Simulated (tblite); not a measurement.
Method: GFN2-xTB as coded in tblite; computed harmonic values from a numerical Hessian at the method's own geometry, unscaled. Against measured fundamentals such values can be off by several per cent, at times by over 20. One conformer each. Thermal functions are those of the rigid rotor and harmonic oscillator, without mixing of conformers.

Question: Order these by their ideal-gas entropy at 500 K and 1 bar, highest first (cal/(mol K)).
A. `C=CCOC[C@@H](C)[S-]`
B. `C[C@@H](O)C[C@@H]1C[C@H]1[S-]`
C. `O=P1(OC2CC2)OCCO1`
D. `N#Cc1cc[o+]cc1`

Answer: C (126.5), A (121.3), B (117.9), D (94.9).

```json
{"SMILES": "O=P1(OC2CC2)OCCO1", "atoms": "19", "mass (u)": "164.02", "symmetry number": "1", "modes under 300 cm⁻¹": "6", "ZPE (kcal/mol)": "90.3", "S translation (cal/(mol K))": "43.8", "S rotation": "31.1", "S vibration": "51.7", "S": "126.5", "Cp": "58.8"}
{"SMILES": "C=CCOC[C@@H](C)[S-]", "atoms": "19", "mass (u)": "131.05", "symmetry number": "1", "modes under 300 cm⁻¹": "8", "ZPE (kcal/mol)": "97.0", "S translation (cal/(mol K))": "43.1", "S rotation": "31.0", "S vibration": "47.2", "S": "121.3", "Cp": "55.0"}
{"SMILES": "C[C@@H](O)C[C@@H]1C[C@H]1[S-]", "atoms": "19", "mass (u)": "131.05", "symmetry number": "1", "modes under 300 cm⁻¹": "6", "ZPE (kcal/mol)": "98.7", "S translation (cal/(mol K))": "43.1", "S rotation": "30.9", "S vibration": "43.9", "S": "117.9", "Cp": "54.7"}
{"SMILES": "N#Cc1cc[o+]cc1", "atoms": "12", "mass (u)": "106.03", "symmetry number": "2", "modes under 300 cm⁻¹": "2", "ZPE (kcal/mol)": "52.2", "S translation (cal/(mol K))": "42.5", "S rotation": "27.9", "S vibration": "24.5", "S": "94.9", "Cp": "38.2"}
```

Entropies and Cp are for 500 K and 1 bar.

Cost: 3 of the runs behind this (GFN2-xTB harmonic vibrations; inputs of 12 to 19 atoms) took 0.25 to 1.1 s of wall time each, on one thread of Intel Xeon Platinum 8259CL or Intel Xeon Platinum 8488C. The hosts were shared with other jobs, which can slow a run.
